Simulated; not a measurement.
Reactions of C$_{4}$H$_{4}$S (`CC#CC=S`).

Computed with an electronic-structure code on PBE0-D4/def2-TZVP structures; ΔE is electronic, products minus reactants. CCSD(T)/CBS adds triple-zeta CCSD(T) − MP2 to the extrapolated MP2 energy (def2 sets, frozen cores). This one scheme is used for every species. DFT in def2-TZVPP. For Ge, Mg outer-core shells are correlated without core-valence functions, which leaves a few kJ/mol of doubt a bond. Scalar relativity is left out up to krypton. Each species was taken in one conformer, which may not be the lowest.

| reaction | ωB97M-V (eV) | CCSD/CBS(def2) (eV) | MP2/CBS(def2) (eV) |
| --- | --- | --- | --- |
| `CC#CC=S` + `C[O][Al]([OH])[Cl]` → `C[O][Al]([Cl])[O]C` + `C#CC=S` | 0.91 | 0.91 | 1.01 |
| `CC#CC=S` + `[SiH3]S` → `CC#CS[SiH3]` + `C=S` | 0.41 | 0.40 | 0.41 |
| `CC#CC=S` + CH₃OH → `COC=S` + `C#CC` | -0.01 | 0.07 | 0.13 |
| `CC#CC=S` + `[OH][GeH3]` → `CC#C[O][GeH3]` + `C=S` | 0.87 | 0.91 | 1.06 |
| `CC#CC=S` + `CCN` → `CCNC=S` + `C#CC` | -0.52 | -0.47 | -0.45 |
| `CC#CC=S` + `[OH][MgH]` → `C[O][MgH]` + `C#CC=S` | 0.90 | 0.89 | 1.00 |

Give the CCSD(T)/CBS values in the same order. (Best estimate.)

The program gave: 0.92, 0.41, 0.08, 0.95, -0.45, 0.90 eV.

Largest T1 diagnostic: 0.017, for `COC=S`.

Wall-clock times of runs on species here: PBE0-D4/def2-TZVP vibrational analysis (12 runs), 4.2 s to 3.3 min each. They ran on 2 to 4 threads of various Arm Neoverse and Intel Xeon processors (where recorded). Some shared hosts; development build.
